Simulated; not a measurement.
Results at the PBE0-D4/def2-TZVP geometry: LUMO energy (PBE0/def2-TZVPP) -1.95 eV; HOMO–LUMO gap (PBE0/def2-TZVPP) 4.92 eV; HOMO energy (B3LYP/def2-TZVPP) -6.63 eV.

Each molecule was computed in one conformer, which needn't be the lowest.

**Question.** Which molecule gave them?
A. `COC(C)(F)Cl`
B. `[Cl][SnH]1[CH2]B[O]1`
C. `SB[SiH2][SeH]`
D. `BC(C)=C=C`

**Answer.** C. The others give `COC(C)(F)Cl`: 0.76, 9.38, -8.37; `BC(C)=C=C`: -1.78, 5.91, -7.46; `[Cl][SnH]1[CH2]B[O]1`: -1.37, 6.71, -7.90.

B3LYP here is the variant with VWN-RPA as its local correlation; programs differ in this.

Wall times of runs on species here: PBE0-D4/def2-TZVP vibrational analysis (3 runs), 1.9 to 8.4 min each. They ran on 4 threads of Intel Xeon Platinum 8375C or Intel Xeon at 2.5 GHz (where recorded). Some shared hosts; development build.
